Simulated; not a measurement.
Results of a calculation; reference values are marked as such.
Po30+, configuration [Kr] 4d10 4f8 (the NIST ground configuration). Code: a radial shooting solver on a logarithmic mesh with Libxc functionals. Model: non-relativistic Kohn-Sham, PBE, spin-polarised, spherical densities, point nucleus; open shells are filled with parallel spins first (spin-orbit coupling, left out, can overturn this in heavy ions); relativity is left out, which matters for an element this heavy.

Normalised radial functions P(r) = r R(r), r in bohr:

```
   r/bohr * 4f down (the largest magnitude, 1.72, reaches the edge; | marks zero)
 0.001237 *
 0.001585 *
 0.002015 *
 0.002562 *
 0.003283 *
 0.004173 *
 0.005348 *
 0.006798 *
 0.008711 *
  0.01107 *
  0.01408 *
  0.01804 *
  0.02293 *
  0.02939 *
  0.03736 |*
   0.0475 | *
  0.06086 |  *
  0.07737 |      *
  0.09915 |           *
    0.126 |                    *
   0.1602 |                               *
   0.2053 |                                           *
    0.261 |                                                    *
   0.3345 |                                                      *
   0.4252 |                                               *
   0.5449 |                                *
   0.6927 |                 *
   0.8806 |      *
    1.128 | *
```

4f down: eigenvalue -1095.0 eV, 0 radial nodes, <r> = 0.372 bohr, 90 % of the charge inside 0.566 bohr.

Time and hardware: the calculation behind this took 0.15 s (wall time) on one thread (processor not recorded).
